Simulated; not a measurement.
Bk17+, 80 electrons, occupied as [Hg].

All-electron calculation, scalar-relativistic Kohn-Sham, r2SCAN, spin-polarised, spherical densities, finite nucleus; meta-GGA in the generalised Kohn-Sham scheme; Fermi nuclear charge, rms radius 5.82 fm (estimated from 0.836 A^(1/3) + 0.57 fm). Program: a radial shooting solver on a logarithmic mesh with Libxc functionals.

Energy parts (eV):
| part | energy |
|---|---|
| total | -869905.08 |
| kinetic | 1046779.25 |
| electron-nucleus | -2195898.28 |
| Hartree | 292999.87 |
| exchange-correlation | -13785.93 |

Orbitals (lengths in bohr, moments of r in powers of bohr):
orbital  occ.  eigenvalue (eV)       <r^4>
1s          2        -132546.9   1.472e-07
2s          2        -25617.70  0.00001960
2p          6        -20934.11  0.00001889
3s          2        -6851.376   0.0006877
3p          6        -5563.175   0.0008562
3d         10        -4531.247   0.0006675
4s          2        -2058.727     0.01344
4p          6        -1636.790     0.01909
4d         10        -1241.485     0.02353
4f         14        -835.7252     0.02450
5s          2        -721.1266      0.2145
5p          6        -583.7398      0.3352
5d         10        -443.6306      0.5461
6s          2        -334.4596       2.469
6p          0        -283.9528       3.821
7s          0        -191.2510       17.23

The highest occupied level is 6s at -334.46 eV. Summed over all electrons, <r^2> = 16.83 bohr^2, which gives a Langevin (diamagnetic) susceptibility term of -13.3 x 10^-6 cm^3/mol.

Time and hardware: the calculation behind this took 0.31 s of wall time on one thread (processor not recorded).
